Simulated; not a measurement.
Results at the PBE0-D4/def2-TZVP geometry: HOMO–LUMO gap (PBE/def2-TZVPP) 3.38 eV; ideal-gas entropy at 298 K and 1 bar (rigid rotor, harmonic PBE0-D4/def2-TZVP) 291 J/(mol·K); LUMO energy (B3LYP/def2-TZVPP) -2.45 eV.

Q: Which molecule gave them?
A. `[P]#[Sb]`
B. `O=S1CC1`
C. `N#CC=C=O`
D. `CC1OCCO1`

A: C. The others give `CC1OCCO1`: 6.41, 325, 1.03; `O=S1CC1`: 5.34, 282, 0.06; `[P]#[Sb]`: 2.90, 243, -2.89.

B3LYP here is the variant with VWN-RPA as its local correlation; programs differ in this.

Wall times of runs on species here: PBE0-D4/def2-TZVP vibrational analysis (4 runs), 11 to 93 s each. They ran on 2 to 4 threads of AMD EPYC 7R13 or Arm Neoverse V1, plus one NVIDIA H100 GPU for one of the runs. Shared hosts and GPUs; development build.
